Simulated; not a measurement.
Reaction (formal exchange of groups at the Si–Cl bond): `C[Si](N)(F)Cl` + `BC(Cl)CC` → `B[Si](C)(N)F` + `CCC(Cl)Cl`

Gas-phase electronic energies from the program, PBE0-D4/def2-TZVP geometries. CCSD(T)/CBS adds triple-zeta CCSD(T) − MP2 to the extrapolated MP2 energy (def2 sets, frozen cores). DFT in def2-TZVPP. B3LYP here is the variant with VWN-RPA as its local correlation; programs differ in this. Each species was taken in one conformer, which may not be the lowest. Close contacts that the SMILES don't draw, and that count in the energies: Cl···B 2.13 Å in `BC(Cl)CC`.

Question: Is it downhill or uphill in electronic energy at CCSD(T)/CBS, and by how much? (Best estimate.)

Answer: Computed: Uphill: ΔE = +52.2 kcal/mol.

Question: What do these levels give: PBE-D4, r2SCAN-D4, PBE0-D4, B3LYP-D4, B2PLYP, B3LYP, SCS-MP2/def2-TZVPP, HF/def2-QZVPP, SCS-MP2/def2-QZVPP, HF/CBS(def2), MP2/CBS(def2), CCSD/CBS(def2)? (An estimate is asked.)

Answer: the program gave: PBE-D4 51.4, r2SCAN-D4 54.4, PBE0-D4 52.8, B3LYP-D4 51.3, B2PLYP 52.6, B3LYP 51.3, SCS-MP2/def2-TZVPP 52.4, HF/def2-QZVPP 51.2, SCS-MP2/def2-QZVPP 52.5, HF/CBS(def2) 51.2, MP2/CBS(def2) 54.7, CCSD/CBS(def2) 51.8 kcal/mol.

Largest T1 diagnostic among the species: 0.011.

In def2-TZVPP, CCSD(T) changes the Hartree–Fock value by +1.2 kcal/mol (the triples alone add +0.4 kcal/mol) and MP2 changes it by +3.7 kcal/mol. From PBE to PBE0 (25 % exact exchange), in def2-TZVPP and without D4, ΔE moves by +1.4 kcal/mol.

Wall times of runs on species here (10 to 13 atoms): PBE-D4/def2-TZVPP single point (4 runs), 2.6 to 3.5 s each; r2SCAN-D4/def2-TZVPP single point (4 runs), 5 to 6 s each; PBE0-D4/def2-TZVP relaxation (4 runs), 20 to 48 s each; PBE0-D4/def2-TZVP vibrational analysis (2 runs), 2.7 to 3.4 min each. They ran on 4 threads of Arm Neoverse V1 (where recorded). Some hosts were shared, and the program was a development build.
